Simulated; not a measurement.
A made-up structure of C2H4OSi, singlet:

C1  (-0.780, 1.087, -0.331)
Si2  (-0.112, 0.720, 1.268)
C3  (0.914, -0.705, 0.596)
O4  (0.399, -1.567, -0.227)
H5  (1.138, -2.176, -0.383)
H6  (-1.530, 1.869, -0.433)
H7  (1.899, -1.048, 0.929)
H8  (-0.461, -1.182, -0.512)
(Å)

It is relaxed with PBE-D4/def2-SVP and then PBE0-D4/def2-TZVP. Atoms count as bonded within 1.22 times the sum of their covalent radii (H–H: 0.88 Å). The end point is not checked to be a true minimum.

Question: Does its bonding change? (Judge from chemistry; the calculation decides.)

Answer: Computed: Yes. Formed: C1–H8; broken: O4–H8.

Where it ends: The first stage lowers the energy by 5.71 eV in 24 steps. It ends as C₂H₄OSi (C=[Si]=CO):
C1  (-1.009, 1.161, -0.375)
Si2  (-0.348, 0.070, 0.768)
C3  (0.965, -1.115, 0.390)
O4  (0.808, -2.436, 0.358)
H5  (1.609, -2.895, 0.635)
H6  (-1.727, 1.910, -0.062)
H7  (1.984, -0.789, 0.629)
H8  (-0.814, 1.093, -1.438)
(Å)

For scale, one of the runs: PBE0-D4/def2-TZVP relaxation, 154 basis functions, launched by `dft run in.yaml --threads 2 --pin off --events-out ev --progress --plain --max-ram 4352MiB`. Hardware: 2 CPU threads of an Arm Neoverse V2, shared host. Wall time about 54 s.
